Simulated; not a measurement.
# Interaction energy ladder

The pair of C₃H₆O₂ (SMILES COC(C)=O, atoms 1–11) and SbH₃ (SMILES [SbH3], atoms 12–15), both closed shells, in one local arrangement (a lower one may exist), relaxed at PBE0-D4/def2-TZVP:

C1  (-1.426, 0.978, -0.722)
O2  (-0.337, 0.640, -1.576)
C3  (0.671, -0.016, -0.991)
C4  (1.762, -0.319, -1.969)
O5  (0.680, -0.314, 0.175)
H6  (-1.873, 0.080, -0.296)
H7  (-1.092, 1.626, 0.090)
H8  (-2.145, 1.499, -1.351)
H9  (1.363, -0.887, -2.810)
H10  (2.549, -0.882, -1.473)
H11  (2.167, 0.613, -2.369)
Sb12  (-0.519, -0.063, 3.133)
H13  (-1.085, -0.616, 4.656)
H14  (0.794, -1.146, 3.182)
H15  (-1.507, -1.192, 2.321)
(Å)

Program: an electronic-structure code. Basis: def2-TZVPPD, with def2-QZVPPD for the basis limit. Cores are frozen in the correlated methods. Filled d shells of the heavier atoms are correlated. Core potentials replace the inner electrons of the atoms past krypton. The def2 sets are not built for correlating such inner shells, so the correlated values are less sure here. B3LYP uses VWN-RPA correlation. Extrapolation: Hartree–Fock as exp(−7.88 √X), correlation as X^−2.97. Interaction energies count from these two fragments, frozen as in the pair, with the counterpoise correction; negative means bound.

(1) What is the interaction energy by CCSD(T) at an estimated basis limit (MP2 extrapolated from triple and quadruple zeta, plus CCSD(T) − MP2 in triple zeta)? (To be estimated.)

(2) Which atoms make the shortest contact between the fragments?

The T1 diagnostic stays at or below 0.015.

Results:

(1) The calculation gives: -2.96 kcal/mol. Hartree–Fock alone gives -0.39 kcal/mol at the basis limit. It counts from the two fragments frozen as in the pair.

The same quantity by other methods in triple zeta, and each one's difference from that estimate:
| method | E_int (kcal/mol) | difference |
| --- | --- | --- |
| PBE-D4 | -3.21 | -0.25 |
| revPBE-D4 | -3.23 | -0.27 |
| BLYP-D4 | -3.20 | -0.24 |
| r2SCAN-D4 | -2.83 | 0.12 |
| B97M-V | -3.33 | -0.37 |
| PBE0-D4 | -3.19 | -0.24 |
| B3LYP-D4 | -3.32 | -0.37 |
| HSE06-D4 | -3.15 | -0.20 |
| wB97X-V | -3.13 | -0.17 |
| HF | -0.37 | 2.59 |
| MP2 | -2.81 | 0.15 |
| CCSD | -2.19 | 0.77 |
| CCSD(T) | -2.61 | 0.35 |
Differences are method less estimate.

(2) H6 and H15, 2.93 Å apart.

For scale, one of the runs: CCSD(T)/def2-TZVPPD, 400 basis functions (an equivalent command: `dft run in.yaml --threads 2 --backend cuda`). Time: 44 s of wall clock on 2 CPU threads and a share of one NVIDIA H100; the host was shared. Peak host memory: 1.9 GiB.
